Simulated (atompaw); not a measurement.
# Th: PAW (atompaw) pseudisation with PBE, scalar-relativistic reference atom.

thorium, PAW, made with atompaw 4.2.0.5 (PBE, scalar-relativistic). Core [Xe] 4f14 5d10 6s2, reference 5f0 6p6 6d2 7s1 7p1. Waves: 7s (bound): rc 2.85 bohr; 7s channel at 0.8 Ry: rc 1.90 bohr; 6p (bound): rc 2.30 bohr; 7p (bound): rc 2.85 bohr; 6d (bound): rc 2.85 bohr; 6d channel at 1.35 Ry: rc 0.95 bohr; 5f (bound, empty): rc 2.05 bohr; 5f channel at 0.05 Ry: rc 2.05 bohr. Local part: troulliermartins scheme with l = 4 at 0.5 Ry, radius 2.75 bohr. Core correction: smooth core density matched at 1.70 bohr. Augmentation charge: sinc compensation charge, radius 2.75 bohr; PAW radius 2.85 bohr; waves and projectors: custom rrkj gramschmidtortho.

All-electron outer shells of the reference configuration (PBE, scalar-relativistic, ld1.x):

```csv
shell,level (eV),outermost node (bohr),outermost maximum (bohr)
5d,-92.23,0.44,0.83
6s,-47.22,0.81,1.42
6p,-24.64,0.93,1.67
7s,-5.21,1.81,3.49
5f,-5.10,0.46,1.15
6d,-4.11,1.12,2.40
7p,-1.86,2.26,4.77
```

(1) Does this generation succeed?

Answers

(1) No. atompaw 4.2.0.5 stopped with "atompaw: The overlap operator has at least one negative eigenvalue!": the overlap operator built from these waves and projectors is not positive definite.

Run time: the atompaw run behind this lasted 13 s of wall time on one thread (processor not recorded).
